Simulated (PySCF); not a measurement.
Predicted microwave data (PBE0-D3(BJ)/def2-SVP geometry optimisation, gas phase (PySCF)) for one isomer of C7H5ClO:

- Rotational constants: A = 5055, B = 693.2, C = 609.6 MHz
- Dipole components: |μa| = 1.44 D, |μb| = 1.53 D, |μc| = 0.00 D
- Inertial defect: 0.00 u·Å²
- κ: -0.96

**Question.** Which candidate fits, each taken in the one conformer that was computed?
A. `[O:1]=[CH:2][c:3]1[cH:4][cH:5][cH:6][c:7]([Cl:8])[cH:9]1` with O1–C2–C3–C4 0° (meta-chlorobenzaldehyde)
B. `[O:1]=[CH:2][c:3]1[cH:4][cH:5][c:6]([Cl:7])[cH:8][cH:9]1` with O1–C2–C3–C4 0°
C. `c1(Cl)c(=O)ccccc1`
D. `[O:1]=[C:2]([Cl:3])[c:4]1[cH:5][cH:6][cH:7][cH:8][cH:9]1` with O1–C2–C4–C5 180°

**Answer.** B. It is O=Cc1ccc(Cl)cc1, a near-prolate asymmetric top, point group Cs. The candidates at the same level (rigid rotor, commonest isotopes):

```
         SMILES  A (MHz)  B (MHz)  C (MHz)  μa (D)  μb (D)  μc (D)  Δ (u·Å²)  point group                        rotor
O=Cc1ccc(Cl)cc1     5055    693.2    609.6    1.44    1.53    0.00      0.00           Cs  near-prolate asymmetric top
O=C(Cl)c1ccccc1     3139    935.3    720.6    3.45    1.23    0.00      0.00           Cs               asymmetric top
O=Cc1cccc(Cl)c1     3187    811.9    647.1    1.70    0.77    0.00      0.00           Cs               asymmetric top
  O=c1cccccc1Cl     2447     1171    792.0    3.98    2.75    0.00      0.00           Cs               asymmetric top
```

`O=c1cccccc1Cl` has B 69 % too high; `O=Cc1cccc(Cl)c1` has A 37 % too low; `O=C(Cl)c1ccccc1` has A 38 % too low. In the right answer the mirror of this Cs structure is the ab plane, so μc vanishes by symmetry. No structure here is proved a minimum.

Timing: 4 timed runs behind this (PBE0-D3(BJ)/def2-SVP geometry optimisation; inputs of 14 atoms) took 46 to 90 s of wall time each, on one thread of various AMD EPYC, Arm Neoverse and Intel Xeon processors (where recorded). Some hosts were shared with other jobs, which can slow a run.
